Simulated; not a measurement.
`C[Si@@H]1[SiH2][Si@@H]1Cl` → `C[Si]1(Cl)[SiH2][SiH2]1`  (isomerisation)

Isolated molecules relaxed with PBE0-D4/def2-TZVP; ΔE leaves out vibrations. CCSD(T)/CBS is the MP2 limit (def2-TZVPP, def2-QZVPP) plus CCSD(T) − MP2 in def2-TZVPP, frozen cores. Functionals use def2-TZVPP. B3LYP here is the variant with VWN-RPA as its local correlation; programs differ in this.

```
             level  ΔE (kJ/mol)  difference from CCSD(T)/CBS
            PBE-D4         -8.1                          0.3
         r2SCAN-D4         -8.5                         -0.1
           PBE0-D4         -8.1                          0.3
          B3LYP-D4         -8.3                          0.1
           ωB97X-V         -8.1                          0.3
           ωB97M-V         -8.5                         -0.1
            B2PLYP         -7.9                          0.5
               PBE         -7.3                          1.1
            r2SCAN         -8.3                          0.1
              PBE0         -7.4                          1.0
             B3LYP         -7.0                          1.4
     HF/def2-TZVPP         -6.8                          1.6
    MP2/def2-TZVPP         -9.4                         -1.0
SCS-MP2/def2-TZVPP         -8.5                         -0.1
   CCSD/def2-TZVPP         -8.4                          0.0
CCSD(T)/def2-TZVPP         -8.9                         -0.5
     HF/def2-QZVPP         -6.6                          1.8
    MP2/def2-QZVPP         -9.1                         -0.7
SCS-MP2/def2-QZVPP         -8.2                          0.2
      HF/CBS(def2)         -6.6                          1.8
     MP2/CBS(def2)         -8.9                         -0.5
    CCSD/CBS(def2)         -7.9                          0.5
       CCSD(T)/CBS         -8.4                            0
```

Largest T1 diagnostic among the species: 0.013.

CCSD(T)/CBS has its own doubt, a few kJ/mol and more with outer-core shells, so smaller differences from it don't rank the levels.

Wall times of runs on species here (12 atoms): PBE-D4/def2-TZVPP single point (2 runs), 1.5 to 4 s each; r2SCAN-D4/def2-TZVPP single point (2 runs), 2.5 to 8 s each; B3LYP-D4/def2-TZVPP single point (2 runs), 3.3 to 9 s each; wB97M-V/def2-TZVPP single point (2 runs), 7 to 21 s each; MP2/def2-QZVPP single point (2 runs), 12 to 36 s each; CCSD(T)/def2-TZVPP single point (2 runs), 78 s to 4.2 min each. They ran on 4 threads of AMD EPYC 9R45 or Arm Neoverse V1. The hosts were shared with other jobs. The program was a development build.
